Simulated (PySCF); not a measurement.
Isomers of C7H8O2Si, mass 152.029 u with the commonest isotopes. Level of theory: PBE0/pcSseg-1 in PySCF (dipole) on a GFN2-xTB geometry, gas phase. One conformer each, none proved a minimum here; rigid rotors.

Task: Order these by rotational constant B, smallest first.
A. `[CH2:1]=[C:2]=[C:3]([C:4]#[C:5][SiH2:6][CH3:7])[C:8](=[O:9])[OH:10]` with C2–C3–C8–O9 1°, C3–C8–O10–H 180°
B. `[CH2:1]=[CH:2][C:3](=[O:4])[C:5]1=[CH:6][C:7](=[O:8])[SiH2:9][CH2:10]1` with C1–C2–C3–O4 -6°, C2–C3–C5–C6 -39°
C. `[O:1]=[CH:2][O:3][C:4]1=[CH:5][C@@:6]2([SiH3:7])[CH:8]=[CH:9][C@@H:10]12` with O1–C2–O3–C4 1°, C2–O3–C4–C5 1°
D. `[CH3:1][CH2:2][O:3][SiH2:4][C:5]#[C:6][C:7]#[C:8][CH:9]=[O:10]` with C1–C2–O3–Si4 -179°, C2–O3–Si4–C5 -57°

Result: D (315.4 MHz), A (524.6 MHz), B (662.2 MHz), C (740.5 MHz).

Task: Order these by dipole moment, largest first.
A. `[CH3:1][CH2:2][O:3][SiH2:4][C:5]#[C:6][C:7]#[C:8][CH:9]=[O:10]` with C1–C2–O3–Si4 -179°, C2–O3–Si4–C5 -57°
B. `[O:1]=[CH:2][O:3][C:4]1=[CH:5][C@@:6]2([SiH3:7])[CH:8]=[CH:9][C@@H:10]12` with O1–C2–O3–C4 1°, C2–O3–C4–C5 1°
C. `[CH2:1]=[C:2]=[C:3]([C:4]#[C:5][SiH2:6][CH3:7])[C:8](=[O:9])[OH:10]` with C2–C3–C8–O9 1°, C3–C8–O10–H 180°
D. `[CH2:1]=[CH:2][C:3](=[O:4])[C:5]1=[CH:6][C:7](=[O:8])[SiH2:9][CH2:10]1` with C1–C2–C3–O4 -6°, C2–C3–C5–C6 -39°

Result: A (2.75 D), D (2.28 D), B (1.77 D), C (0.93 D).

Task: Order these by rotational constant A, smallest first.
A. `[CH2:1]=[CH:2][C:3](=[O:4])[C:5]1=[CH:6][C:7](=[O:8])[SiH2:9][CH2:10]1` with C1–C2–C3–O4 -6°, C2–C3–C5–C6 -39°
B. `[CH3:1][CH2:2][O:3][SiH2:4][C:5]#[C:6][C:7]#[C:8][CH:9]=[O:10]` with C1–C2–O3–Si4 -179°, C2–O3–Si4–C5 -57°
C. `[O:1]=[CH:2][O:3][C:4]1=[CH:5][C@@:6]2([SiH3:7])[CH:8]=[CH:9][C@@H:10]12` with O1–C2–O3–C4 1°, C2–O3–C4–C5 1°
D. `[CH2:1]=[C:2]=[C:3]([C:4]#[C:5][SiH2:6][CH3:7])[C:8](=[O:9])[OH:10]` with C2–C3–C8–O9 1°, C3–C8–O10–H 180°

Result: D (1874 MHz), C (2257 MHz), B (2342 MHz), A (2393 MHz).

| SMILES | point group | Ia (u·Å²) | Ib (u·Å²) | Ic (u·Å²) | κ | μa (D) | μb (D) | μc (D) |
| --- | --- | --- | --- | --- | --- | --- | --- | --- |
| C=C=C(C#C[SiH2]C)C(=O)O | – | 269.72 | 963.39 | 1220.68 | -0.85 | 0.83 | 0.41 | 0.04 |
| O=COC1=C[C@@]2([SiH3])C=C[C@@H]12 | C1 | 223.92 | 682.46 | 796.37 | -0.87 | 0.60 | 1.42 | 0.87 |
| CCO[SiH2]C#CC#CC=O | C1 | 215.75 | 1602.30 | 1794.97 | -0.97 | 2.29 | 1.46 | 0.40 |
| C=CC(=O)C1=CC(=O)[SiH2]C1 | C1 | 211.21 | 763.21 | 937.94 | -0.87 | 1.71 | 0.46 | 1.43 |

Cost: 4 timed runs behind this (PBE0/pcSseg-1 NMR shielding; inputs of 18 atoms) needed 48 to 87 s of wall time each, on one thread of various Arm Neoverse and Intel Xeon processors. The hosts were shared, so the times are rough.
